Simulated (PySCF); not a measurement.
A PySCF script (with the pyscf-properties extension) for the NMR shieldings of `CC[B@@H-]([NH2+]C)[AsH]C`, C₄H₁₅AsBN, on a GFN2-xTB geometry:

```python
import basis_set_exchange as bse
import numpy as np
from pyscf import gto, dft
from pyscf.prop import nmr

atoms = """
C    -1.705382    1.976658    0.449109
C    -0.395883    1.327604    0.911299
B    -0.333873   -0.291495    0.760523
N    -0.585080   -0.613823   -0.824992
C    -0.719307   -2.027540   -1.159091
As    1.550707   -1.103835    1.215963
C     2.563579   -0.296208   -0.310711
H    -2.557641    1.486464    0.916846
H    -1.829518    1.919452   -0.635236
H    -1.737718    3.032508    0.716977
H    -0.261570    1.579338    1.966874
H     0.425746    1.825769    0.381586
H    -1.223915   -0.835927    1.344122
H    -1.424006   -0.103197   -1.089856
H     0.207061   -0.206088   -1.318531
H     0.194544   -2.550680   -0.875231
H    -0.907556   -2.180989   -2.223896
H    -1.539985   -2.451338   -0.583467
H     1.938745   -0.011617    2.176570
H     2.240801    0.717702   -0.547387
H     2.466192   -0.917157   -1.206219
H     3.623646   -0.256214   -0.066101
"""
names = dict.fromkeys(["C", "B", "N", "As", "H"], "pcSseg-1")
basis = {el: gto.basis.parse(bse.get_basis(n, elements=[el], fmt="nwchem")) for el, n in names.items()}
mol = gto.M(atom=atoms, basis=basis, charge=0, verbose=0)
mf = dft.RKS(mol, xc="PBE0")
mf.grids.level = 2
mf.grids.alignment = dft.numint.BLKSIZE   # the property module wants whole blocks of grid points
mf.conv_tol = 1e-9
mf.kernel()

calc = nmr.RKS(mf)   # GIAO
C = mf.mo_coeff
Co = C[:, mf.mo_occ > 0]
resp = mf.gen_response(singlet=True, hermi=2)
def vind(x):   # induced exchange potential for any number of trial vectors
    d = np.einsum("pi,xij,qj->xpq", C, 2 * x.reshape(-1, C.shape[1], Co.shape[1]), Co, optimize=True)
    return np.einsum("xpq,pi,qj->xij", resp(d - d.transpose(0, 2, 1)), C, Co, optimize=True).ravel()
mo1, _ = nmr.rhf.solve_mo1(calc, with_cphf=vind)
sigma = calc.kernel(mo1)
for i, s in enumerate(sigma):   # ppm
    print("%2d %-2s %9.2f" % (i, mol.atom_pure_symbol(i), np.trace(s) / 3))
```

**Question.** What are the results?

**Answer.** 
```
 0 C     172.78
 1 C     169.40
 2 B     111.55
 3 N     218.57
 4 C     154.03
 5 As   1687.08
 6 C     191.02
 7 H      30.82
 8 H      31.31
 9 H      30.16
10 H      30.95
11 H      31.02
12 H      29.29
13 H      28.41
14 H      29.25
15 H      28.64
16 H      29.23
17 H      29.02
18 H      29.66
19 H      30.91
20 H      31.85
21 H      30.61
```

These numbers come from an equivalent density-fitted implementation of the same equations, which agrees with the script to about 0.01 ppm for H and up to a few tenths of a ppm for heavy atoms, so last digits may differ.

Relativistic effects, spin–orbit coupling among them, are left out; they matter for As and for the light atoms bonded to it.

Size and cost of the density-fitted run: 218 basis functions, 70 s wall time on 1 thread of an Arm Neoverse V1, shared host; peak memory 0.91 GiB.
